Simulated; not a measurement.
Born–Oppenheimer molecular dynamics of FH5Sn (7 atoms, charge 0, multiplicity 1). It starts at the highest image of a converged band. Of that band: A vibrational analysis at the climbing image gives 2 clearly imaginary modes (936i, 153i cm⁻¹): a point of higher order, so a lower path passes nearby.

Method: RKS PBE-D4/def2-SVP.

| Quantity | Value |
| --- | --- |
| ensemble | NVE (velocity Verlet) |
| time step | 0.5 fs |
| steps asked | 200 |
| starting velocities drawn for | 300 K |
| seed | 9390 |

First frame:

```xyz
7
Properties=species:S:1:pos:R:3
Sn -0.207 0.000 -0.155
H -0.029 0.000 1.941
H 1.526 0.000 -0.023
H -0.707 1.473 -0.888
H -0.707 -1.473 -0.888
F -2.019 0.000 1.121
H -0.998 0.000 1.821
```

Question: How far do the bonds stretch over the last three quarters of this one trajectory? (Pairs bonded in most of those frames.)

Answer: 
```json
{"bond": "Sn1–H3", "mean (Å)": "1.733", "spread (Å)": "0.032", "shortest": "1.68", "longest": "1.78"}
{"bond": "Sn1–H4", "mean (Å)": "1.728", "spread (Å)": "0.022", "shortest": "1.69", "longest": "1.76"}
{"bond": "Sn1–H5", "mean (Å)": "1.730", "spread (Å)": "0.009", "shortest": "1.71", "longest": "1.75"}
{"bond": "Sn1–F6", "mean (Å)": "1.996", "spread (Å)": "0.127", "shortest": "1.81", "longest": "2.18"}
{"bond": "H2–H7", "mean (Å)": "0.769", "spread (Å)": "0.013", "shortest": "0.75", "longest": "0.79"}
```

Mean temperature of the second half: 1574 K. The conserved energy stayed within 0.057 meV per atom of its start (net change 0.01 meV per atom), so the integration is sound. The kinetic energy rose, since the run started high on the potential surface and went downhill. It ends in pieces (FH3Sn + H2), so much of that is their flight and rotation, not heat. A run of 0.1 ps of so small a system gives no equilibrium averages. The orbitals stay closed-shell, which can raise the energy where a bond breaks towards radicals; this wasn't checked here.

Time of the run: 3.4 min on 1 thread of Arm Neoverse V2, with other jobs on the host, peak memory 0.11 GiB.
